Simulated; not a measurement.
Mc I, 115 electrons, occupied as [Rn] 5f14 6d10 7s2 7p2 6f1 (a chosen configuration; the ground configuration is not known). Method: scalar-relativistic Kohn-Sham, RPBE, spin-polarised, spherical densities, point nucleus; open shells are filled with parallel spins first (spin-orbit coupling, left out, can overturn this in heavy ions); computed with a radial shooting solver on a logarithmic mesh with Libxc functionals.

X-ray form factor f0, the Fourier transform of the density (f0(0) = 115):

sin(theta)/lambda (1/angstrom),f0 (electrons)
0.05,112.537
0.1,108.915
0.15,103.947
0.2,98.532
0.25,93.136
0.3,87.987
0.4,78.747
0.5,70.949
0.6,64.377
0.8,53.936
1,46.096
1.25,38.916
1.5,33.681
2,25.938

The run behind this needed 0.86 s on one thread (processor not recorded).
